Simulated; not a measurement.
A nucleus of charge 100.5 with 98 electrons, configuration [Rn] 5f12. Calculated with a radial shooting solver on a logarithmic mesh with Libxc functionals: scalar-relativistic Kohn-Sham, LDA (Slater exchange, Perdew-Wang correlation), spin-polarised, spherical densities, point nucleus; open shells are filled with parallel spins first (spin-orbit coupling, left out, can overturn this in heavy ions). Some entries of the table are withheld. Estimate them.

orbital  occ.  eigenvalue (eV)  <r> (bohr)  r(max) (bohr)
1s down     1        -144750.3     0.01187       0.006820
1s up       1        -144750.3     0.01187       0.006820
2s up       1        -28045.31     0.04982        0.04181
2s down     1        -28045.29     0.04982        0.04181
2p up       3        -22436.33     0.04782        0.03685
2p down     3        -22436.32     0.04782        0.03685
3s up       1        -7289.292      0.1290         0.1192
3s down     1        -7289.005      0.1290         0.1192
3p up       3        -5765.714      0.1355         0.1245
3p down     3        -5765.411      0.1355         0.1245
3d up       5        -4633.792      0.1239         0.1022
3d down     5        -4633.543      0.1239         0.1022
4s up       1        -1963.555      0.2768         0.2645
4s down     1        -1963.342      0.2768         0.2645
4p up       3        -1468.554      0.3027         0.2876
4p down     3        -1468.356      0.3027         0.2876
4d up       5        -1037.625      0.3127         0.2900
4d down     5        -1037.407      0.3127         0.2900
4f up       7        -602.8869      0.3022         0.2475
4f down     7        -602.5856      0.3021         0.2475
5s up       1        -469.8140      0.5602         0.5370
5s down     1        -468.9452      0.5599         0.5368
5p up       3        -310.4866      0.6374         0.6031
5p down     3        -309.4241      0.6371         0.6028
5d up       5        -162.3955      0.7358         0.6720
5d down     5        -161.2091      0.7355         0.6716
6s up       1         -84.0624       1.229          1.123
6s down     1         -83.0771       1.233          1.124
6p up       3              (1)       1.557          1.373
6p down     3              (2)       1.565          1.377
5f up       7              (3)       1.065         0.8128
5f down     5              (4)       1.073         0.8129

Answer. 
(1) 6p up eigenvalue (eV): -47.2162
(2) 6p down eigenvalue (eV): -46.5303
(3) 5f up eigenvalue (eV): -28.2362
(4) 5f down eigenvalue (eV): -27.1310

The calculation behind this took 0.49 s of wall time on one thread (processor not recorded).
